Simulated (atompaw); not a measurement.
## vanadium: PAW (atompaw) pseudisation with LDA (PW92), scalar-relativistic reference atom.

Input for atompaw 4.2.0.5:

```
V 23
LDA-PW scalarrelativistic loggrid 1500 logderivrange -7 5 301
4 4 3 0 0 0
4 0 1.5
4 1 0.5
3 2 3
0 0 0
c
c
v
v
c
v
v
v
2
2.05 1.70 1.35 1.50
n
n
y
0.15
n
modrrkj vanderbiltortho sinc
3 0.5 ultrasoft
1.30
2.05
1.50
2.05
2.05
2.05
PWSCFOUT
UPFDX 0.0125d0 UPFXMIN -7.d0 UPFZMESH 23.d0
END
```

Command:

```bash
atompaw < V.input > V.log
```

The program printed (summary file):

```
Completed calculations for V (AE)

 Exchange-correlation type: LDA, Perdew-Wang correlation

 Radial integration grid is logarithmic
 r0 =   3.5730895E-04 h =   8.2181060E-03   n =      1500 rmax =   8.0000000E+01

 Scalar relativistic calculation

 AEatom converged in  38 iterations
   nz     =  23.00
   delta  =       6.748241498179E-17

 All Electron Orbital energies:
  n  l      occupancy      energy
  1  0      2.0000000E+00 -3.9335623E+02
  2  0      2.0000000E+00 -4.4230012E+01
  3  0      2.0000000E+00 -5.1863678E+00
  4  0      1.5000000E+00 -3.8902712E-01
  2  1      6.0000000E+00 -3.7008651E+01
  3  1      6.0000000E+00 -3.2847253E+00
  4  1      5.0000000E-01 -1.3874178E-01
  3  2      3.0000000E+00 -4.4628114E-01

 Total energy
   Total                    :    -1893.99938329290171

 ---
 Completed calculations for V (SC)

 Exchange-correlation type: LDA, Perdew-Wang correlation

 Radial integration grid is logarithmic
 r0 =   3.5730895E-04 h =   8.2181060E-03   n =      1500 rmax =   8.0000000E+01

 Scalar relativistic calculation

 SCatom converged in   1 iterations
   nz     =  23.00
   delta  =       1.959236041338E-17

 Valence Electron Orbital energies:
  n  l      occupancy      energy
   3  0      2.0000000E+00 -5.1863678E+00
   4  0      1.5000000E+00 -3.8902712E-01
   3  1      6.0000000E+00 -3.2847253E+00
   4  1      5.0000000E-01 -1.3874178E-01
   3  2      3.0000000E+00 -4.4628114E-01

 Total energy
   Total                    :    -1893.99938329166775
   Valence                  :     -209.32683870961063

 PAW parameters:
       lmax =            2
         rc =    2.0643200042498928
        irc =         1055
   rc_shape =    1.7087266190663031
    rc_vloc =    1.3574220562158261
    rc_core =    1.5105131127728970
   Vloc: Non norm-conserving form with l= 3;e=   5.0000E-01
   Projector type: modified RKKJ projectors + Vanderbilt ortho.
   Sinc^2 compensation charge shape zeroed at   1.7087E+00

 Number of basis functions     6
 No.   n  nodes  l      Energy         Cp coeff         Occ
  1    3    2    0   -0.5186368E+01 -0.4664484E+00  0.2000000E+01
  2    4    3    0   -0.3890271E+00 -0.1192878E+02  0.1500000E+01
  3    3    1    1   -0.3284725E+01 -0.7117589E+00  0.6000000E+01
  4    4    2    1   -0.1387418E+00  0.1032679E+01  0.5000000E+00
  5    3    0    2   -0.4462811E+00  0.2032931E+02  0.3000000E+01
  6  999    1    2    0.1500000E+00  0.3410038E-02  0.0000000E+00

 Eigenvalues of overlap operator (in the basis of projectors):
    1        2.57516113E-03
    2        5.73955815E-01
    3        1.15760822E+00
    4        9.04778445E+01
    5        2.31323925E+02
    6        5.56753653E+04

 Orbital leakage outside PAW augmentation regions
   orb  is_core?  %out_of_sphere
   1 0    T           0.00
   2 0    T           0.00
   3 0    F           0.84
   4 0    F          86.03
   2 1    T           0.00
   3 1    F           2.15
   4 1    F          95.29
   3 2    F          18.12

 Summary of PAW energies
   Total valence energy     :   -209.32686455810557
   Smooth energy            :     14.92238772285500
   One center               :   -224.24925228096058
   Smooth kinetic           :     34.96285497838389
   Vloc energy              :    -19.53756045049069
   Smooth exch-corr         :    -11.72723820641553
   One-center xc            :    -74.47441440580086
```

The run took about 6.4 s on one core of a shared server CPU.
